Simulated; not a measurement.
Values are calculated unless marked as measured or tabulated.
Dy4+, 62 electrons, occupied as [Xe] 4f8. Code: a radial shooting solver on a logarithmic mesh with Libxc functionals. Model: non-relativistic Kohn-Sham, PBE, spin-polarised, spherical densities, point nucleus; open shells are filled with parallel spins first (spin-orbit coupling, left out, can overturn this in heavy ions); relativity is left out, which matters for an element this heavy.

Normalised radial functions P(r) = r R(r), r in bohr:

r,5p down,4f up,5d down
0.0007612,0.0003,0.0000,0.0000
0.001172,0.0008,0.0000,0.0000
0.001792,0.0017,0.0000,0.0000
0.00276,0.0040,0.0000,0.0000
0.004217,0.0088,0.0000,0.0001
0.006496,0.0194,0.0000,0.0004
0.01001,0.0410,0.0000,0.0014
0.01529,0.0799,0.0002,0.0045
0.02355,0.1420,0.0009,0.0139
0.03628,0.2109,0.0041,0.0388
0.05543,0.2221,0.0169,0.0929
0.08538,0.0713,0.0632,0.1818
0.1305,-0.2211,0.1938,0.2467
0.201,-0.3034,0.4836,0.1433
0.3096,0.1609,0.8997,-0.1833
0.473,0.4954,1.1760,-0.3768
0.7286,-0.1199,1.0489,-0.0345
1.122,-0.8961,0.6341,0.5761
1.715,-0.7986,0.2531,0.8112
2.642,-0.2609,0.0538,0.5044
4.036,-0.0270,0.0046,0.1310
6.218,-0.0005,0.0001,0.0089

5p down: eigenvalue -66.891 eV, 3 radial nodes at r = 0.0955, 0.276, 0.689 bohr, <r> = 1.47 bohr, 90 % of the charge inside 2.12 bohr. 4f up: eigenvalue -62.418 eV, 0 radial nodes, <r> = 0.729 bohr, 90 % of the charge inside 1.21 bohr. 5d down (empty): eigenvalue -38.197 eV, 2 radial nodes at r = 0.248, 0.747 bohr, <r> = 1.91 bohr, 90 % of the charge inside 2.82 bohr.

Cost: the calculation behind this took 0.2 s of wall time on one thread (processor not recorded).
